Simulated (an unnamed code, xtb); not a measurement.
C3H5B2NS: 3 structures ranked

3 gas-phase structures of C3H5B2NS, from a drawn sample of its isomers (lower ones may exist). Each was relaxed with GFN2-xTB:

A. `Bc1ncsc1B`, a singlet
B. `Bc1cnc(B)s1`, a singlet
C. `Bc1csc(B)n1`, a singlet

Task: Make a reasoned guess at their ranking by r2SCAN-D4/def2-SVP//GFN2-xTB single-point energy.

Result: Calculated order at r2SCAN-D4/def2-SVP//GFN2-xTB: B (0.000), A (0.161), C (0.186) eV. Less than 1 kcal/mol parts A and C, so the order within that pair means little.

Energies above the lowest of each column, in eV; the last columns are at r2SCAN-D4/def2-SVP geometries:

```
structure  GFN2-xTB  HF/STO-3G  r2SCAN-D4/def2-SVP//GFN2-xTB  r2SCAN-D4/def2-SVP  CCSD(T)/def2-SVP + ΔMP2/def2-TZVPP
        B     0.000      0.000                         0.000               0.000                               0.000
        A     0.106      0.023                         0.161               0.161                               0.125
        C     0.100      0.055                         0.186               0.180                               0.181
```

Every level run on B puts it lowest or level with the lowest. Flexible structures stand in one conformer each, not always the lowest. ΔMP2 is the change of the MP2 energy from the smaller to the larger basis.

Programs: unnamed code, xtb 6.7.1.

Wall-clock times with 12 atoms in the input: unnamed code (15 runs), 0.26 to 24 s each. They ran on 2 threads of Intel Xeon Platinum 8375C (Ice Lake). The hosts were shared with other jobs. The unnamed code was a development build.
